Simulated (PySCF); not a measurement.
H3NPb, singlet, geometry from GFN2-xTB (such geometries of metal compounds can be far from the true shape) (core potentials on Pb).

PySCF was given this input:
```python
from pyscf import gto, scf, dft, tdscf

mol = gto.M(
    atom='''
Pb   -0.058183    0.136343    0.163075
H    -0.741458    1.304002   -1.088525
N     0.572957   -1.297445   -1.275700
H     0.468664   -1.229658   -2.273509
H     1.033068   -2.172345   -1.080177
''',
    basis='def2-svp',
    ecp={'Pb': 'def2-svp'},
    charge=0,
    spin=0,
    verbose=4,
)

mf = dft.RKS(mol)
mf.xc = 'bhandhlyp'
mf.kernel()
td = mf.TDA()
td.nstates = 5
td.kernel()
td.analyze(verbose=3)
```

Estimate the ground-state dipole moment from the BHANDHLYP/def2-SVP density that PySCF converges before the TDA step.

0.94 D

Predict the Mulliken (on the basis functions themselves) charges in atom order from the same ground-state density.

Pb1 0.49, H2 -0.19, N3 -0.53, H4 0.12, H5 0.12

Roughly what does it cost on one core?

about 17 core-seconds (a rough figure).
